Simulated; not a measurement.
System: PH (charge 0, triplet). 
Geometry from a B3LYP-D3(BJ)/def2-TZVP optimisation:
```
P
H 1 1.4285
```
Charge 0, spin multiplicity 3.

Wanted: vertical singlet-triplet gap (E(singlet) - E(triplet); the singlet is one closed-shell determinant, which may describe it poorly; each state is the SCF solution reached for its spin; for the singlet the Hartree-Fock reference is unstable and T1 is 0.013), in kcal/mol. Frozen core in correlated methods unless marked; unrestricted references for open shells; no spin-orbit coupling. Non-relativistic. CBS marks a two-point X^-3 extrapolation of the correlation energy; Hartree-Fock from the larger set. The bracket is a focal-point correction in the basis named.

```csv
level,program,vertical singlet-triplet gap (kcal/mol)
HF/aug-cc-pV(D+d)Z,unnamed code,46.6
HF/def2-QZVPPD,unnamed code,?
B3LYP/def2-TZVPD,unnamed code,31.8
PBE0/def2-TZVPD,unnamed code,36.5
CAM-B3LYP/def2-TZVPD,unnamed code,32.2
wB97X-V/def2-TZVPD,unnamed code,29.8
MP2/aug-cc-pV(D+d)Z,unnamed code,37.3
MP2/aug-cc-pV(Q+d)Z,unnamed code,33.5
RI-MP2/aug-cc-pV(T+d)Z,unnamed code,?
"RI-MP2/CBS(aug-cc-pV(T+d)Z,aug-cc-pV(Q+d)Z)",unnamed code,32.8
SCS-MP2/def2-SVPD,unnamed code,35.3
CCSD/aug-cc-pV(Q+d)Z,unnamed code,29.0
"CCSD/CBS(aug-cc-pV(T+d)Z,aug-cc-pV(Q+d)Z)",unnamed code,28.6
"CCSD/CBS(def2-TZVPPD,def2-QZVPPD)",unnamed code,28.7
CCSD(T)/aug-cc-pV(D+d)Z,unnamed code,30.0
CCSD(T)/def2-SVPD,unnamed code,?
CCSD(T)/aug-cc-pV(Q+d)Z,unnamed code,?
"RI-MP2/CBS(aug-cc-pV(T+d)Z,aug-cc-pV(Q+d)Z)+[CCSD(T)-MP2]/aug-cc-pV(D+d)Z",unnamed code,25.5
"RI-MP2/CBS(aug-cc-pV(T+d)Z,aug-cc-pV(Q+d)Z)+[CCSD(T)-MP2]/aug-cc-pV(T+d)Z",unnamed code,25.7
"CCSD(T)/CBS(def2-TZVPPD,def2-QZVPPD)",unnamed code,26.6
"CCSD(T)/CBS(aug-cc-pV(T+d)Z,aug-cc-pV(Q+d)Z)",unnamed code,?
```

Fill in the missing entries.


- HF/def2-QZVPPD, vertical singlet-triplet gap (kcal/mol): 46.3
- RI-MP2/aug-cc-pV(T+d)Z, vertical singlet-triplet gap (kcal/mol): 34.4
- CCSD(T)/def2-SVPD, vertical singlet-triplet gap (kcal/mol): 30.9
- CCSD(T)/aug-cc-pV(Q+d)Z, vertical singlet-triplet gap (kcal/mol): 26.9
- CCSD(T)/CBS(aug-cc-pV(T+d)Z,aug-cc-pV(Q+d)Z), vertical singlet-triplet gap (kcal/mol): 26.5
